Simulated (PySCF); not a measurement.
Lowest empty level (eV) of eight compounds of closed-shell metals: PBE beside PBE0, computed with PySCF for isolated molecules in the bases named; differences from unrounded values. The eight are the first of their class met in an unordered collection, after screening for sound electronic states; none was chosen by its value. Each molecule has one DFT geometry for both levels.

| molecule | basis | PBE0 | PBE | difference |
|---|---|---|---|---|
| Al(Me)(SiH3)2 (CH9AlSi2), SMILES [CH3][Al]([SiH3])[SiH3] | def2-TZVP | -2.05 | -2.79 | -0.74 |
| CH₇AlO₂Si, SMILES [SiH3][O][AlH][O]C | def2-TZVP | -0.32 | -1.11 | -0.79 |
| Al(H)2(OH)(MeCN) (C₂H₆AlNO), SMILES CC#N.[OH][AlH2] (of its parts, which are bonded in the computed structure), neutral, multiplicity 1 | def2-TZVP | -0.98 | -2.03 | -1.05 |
| GaF₂Br, SMILES [F][Ga]([F])[Br] | def2-TZVPD | -2.37 | -3.31 | -0.94 |
| Ga(NH2)3 (GaH6N3), SMILES [NH2][Ga]([NH2])[NH2] | def2-TZVP | 0.04 | -0.82 | -0.86 |
| Al(F)(OMe)2 (C₂H₆AlFO₂), SMILES C[O][Al]([F])[O]C | def2-TZVP | -0.58 | -1.48 | -0.90 |
| Al(Me)2(NH2) (C₂H₈AlN), SMILES [CH3][Al]([CH3])[NH2] | def2-TZVP | 0.32 | -0.42 | -0.75 |
| Ga(Cl)2(OH)(NH3) (Cl2GaH4NO), SMILES N.[Ga]([OH])([Cl])[Cl] (of its parts, which are bonded in the computed structure), neutral, multiplicity 1 | def2-TZVP | -0.53 | -1.42 | -0.90 |

PBE lies below PBE0 in 8 and above it in 0 of the eight; the mean signed difference is -0.87 and the largest -1.05 eV.
